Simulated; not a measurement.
Program: an electronic-structure code.

The input (input.yaml):

```yaml
crystal:
  periodic: [false, false, false]
  atoms:
    - { symbol: B, position_ang: [-0.002102, -0.076772, 0.520156] }
    - { symbol: H, position_ang: [0.031234, 1.19147, 0.810253] }
    - { symbol: Cl, position_ang: [1.552136, -0.213752, -0.418849] }
    - { symbol: Cl, position_ang: [-1.556804, -0.132336, -0.426258] }
    - { symbol: Cl, position_ang: [-0.024464, -0.768612, 2.204697] }
magnetization:
  spin_polarized: true
  initial_magnetization: 1
basis:
  gaussian: { orbitals: def2-SVP }
hamiltonian:
  xc: revpbe
neb:
  order_check: false
  images: 4
  f_tol: 0.03
  max_iterations: 8
  climbing: false
  final_atoms:
    - { symbol: Cl, position_ang: [-0.01029306, -0.16915426, 2.99336815] }
    - { symbol: Cl, position_ang: [-1.53816332, 0.13250629, -0.80226033] }
    - { symbol: Cl, position_ang: [1.54936932, 0.05164988, -0.79488752] }
    - { symbol: H, position_ang: [-0.00319823, -0.05255937, 1.30092442] }
    - { symbol: B, position_ang: [0.00228528, 0.03755546, -0.00714571] }
  initial_path: idpp
```

Run as:

```bash
$ dft run input.yaml --threads 2 --pin off --max-ram 3072MiB --backend cpu --events-out ev --progress --plain --runs-dir out
```

**Question.** What happens when this is run?

**Answer.** The program refused the input.

```
Error: 4 input errors — fix all and re-run
  1. invalid value for `neb.final_atoms`: atom 0 is Cl but atom 0 of crystal.atoms is B — the final endpoint must list the same atoms in the same order
  2. invalid value for `neb.final_atoms`: atom 1 is Cl but atom 1 of crystal.atoms is H — the final endpoint must list the same atoms in the same order
  3. invalid value for `neb.final_atoms`: atom 3 is H but atom 3 of crystal.atoms is Cl — the final endpoint must list the same atoms in the same order
  4. invalid value for `neb.final_atoms`: atom 4 is B but atom 4 of crystal.atoms is Cl — the final endpoint must list the same atoms in the same order
```

A run of the revPBE/def2-SVP path search behind this (5 atoms in its input) lasted 0.03 s of wall time on 2 threads of Arm Neoverse V1. The host was shared, so the time is rough. The program was a development build.
